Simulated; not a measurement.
Compare A (`FC[SiH](F)[SiH3]`) with its isomer B (`F[SiH2]C(F)[SiH3]`).

Computed with an electronic-structure code on PBE0-D4/def2-TZVP structures; ΔE is electronic, products minus reactants. CCSD(T)/CBS adds triple-zeta CCSD(T) − MP2 to the extrapolated MP2 energy (def2 sets, frozen cores). DFT in def2-TZVPP. One conformer a species, not always the lowest.

Q: Which isomer does CCSD(T)/CBS put lower? Give the gap. (An estimate is asked.)

A: The calculation gave: A, by 6.5 kJ/mol.

Q: Give E(B) − E(A) in kJ/mol with CCSD/def2-TZVPP, r2SCAN-D4, ωB97M-V, B2PLYP, PBE-D4, MP2/def2-TZVPP, PBE0-D4. (Best estimate.)

A: The calculation gave: CCSD/def2-TZVPP 7.1, r2SCAN-D4 10.8, ωB97M-V 2.5, B2PLYP 6.8, PBE-D4 17.8, MP2/def2-TZVPP 1.6, PBE0-D4 16.4. None reverses the order clearly.

Largest T1 diagnostic: 0.012.

Wall-clock time of a run on species here: PBE0-D4/def2-TZVP vibrational analysis, 2.6 min. It ran on 4 threads of Intel Xeon at 2.8 GHz. Shared host; development build.
